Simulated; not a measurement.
Reactions of `BC[SiH](O)F`.

Gas-phase electronic energies from the program, PBE0-D4/def2-TZVP geometries. CCSD(T)/CBS adds triple-zeta CCSD(T) − MP2 to the extrapolated MP2 energy (def2 sets, frozen cores). This one scheme is used for every species. Functionals use def2-TZVPP. Elements past krypton have def2 core potentials. For Ge, I outer-core shells are correlated without core-valence functions, which leaves a few kJ/mol of doubt a bond. Scalar relativity is left out up to krypton. Each species was taken in one conformer, which may not be the lowest. Close contacts that the SMILES don't draw, and that count in the energies: O···B 1.68 Å in `BCO`.

```
                                                                  reaction  MP2/CBS(def2) (kcal/mol)  ωB97M-V (kcal/mol)  PBE0-D4 (kcal/mol)  r2SCAN-D4 (kcal/mol)
                                  `BC[SiH](O)F` + HI → `BI` + `C[SiH](O)F`                     -15.1               -11.9               -12.8                 -13.0
                    `BC[SiH](O)F` + `C[SiH2]N` → `BCN[SiH2]C` + `O[SiH2]F`                      26.8                26.0                25.6                  26.8
                         `BC[SiH](O)F` + `OCOCO` → `OC[SiH](O)F` + `BCOCO`                      19.4                18.1                18.4                  18.8
 `BC[SiH](O)F` + `C[C@H]1C[Si@H]1Cl` → `B[C@H]1C[Si@H]1Cl` + `CC[SiH](O)F`                      -5.4                -4.9                -5.3                  -5.2
                              `BC[SiH](O)F` + CH₃OH → `CO[SiH](O)F` + `BC`                     -23.7               -23.5               -21.7                 -23.6
                                  `BC[SiH](O)F` + H₂O → `BCO` + `O[SiH2]F`                      32.0                29.2                29.5                  29.2
      `BC[SiH](O)F` + `[NH2][GeH2][OH]` → `[OH][GeH2][NH][SiH](O)F` + `BC`                     -19.2               -19.0               -18.0                 -18.7
           `BC[SiH](O)F` + `N[SiH](O)Cl` → `O[Si@H](F)N[Si@H](O)Cl` + `BC`                     -15.6               -15.5               -14.8                 -15.4
       `BC[SiH](O)F` + `C[N]([GeH3])BF` → `C[N]([GeH3])[SiH](O)F` + `BCBF`                      13.6                13.9                14.4                  14.5
`BC[SiH](O)F` + `[OH][Al]([Cl])[Cl]` → `B[O][Al]([Cl])[Cl]` + `C[SiH](O)F`                     -28.0               -28.3               -27.4                 -28.1
```

**Question.** Give the CCSD(T)/CBS values in the same order. (Estimate.)

**Answer.** Computed: -14.0, 26.0, 18.5, -5.0, -23.6, 30.9, -19.1, -15.7, 13.7, -28.3 kcal/mol.

Largest T1 diagnostic: 0.013, for `BCBF`.

Wall times of runs on species here (2 to 15 atoms): PBE0-D4/def2-TZVPP single point (27 runs), 0.2 to 12 s each on 2 to 4 threads, plus one NVIDIA H100 GPU for 3 of the runs; B97M-V/def2-TZVPP single point (20 runs), 0.55 to 13 s each on 2 to 4 threads; PBE0-D4/def2-TZVP relaxation (27 runs), 0.8 s to 2.6 min each on 2 to 4 threads, plus one NVIDIA H100 GPU for 3 of the runs; PBE0-D4/def2-TZVP vibrational analysis (20 runs), 0.8 s to 2.9 min each on 2 to 4 threads. They ran on various AMD EPYC, Arm Neoverse and Intel Xeon processors (where recorded). Some hosts and some GPUs were shared with other jobs. The program was a development build.
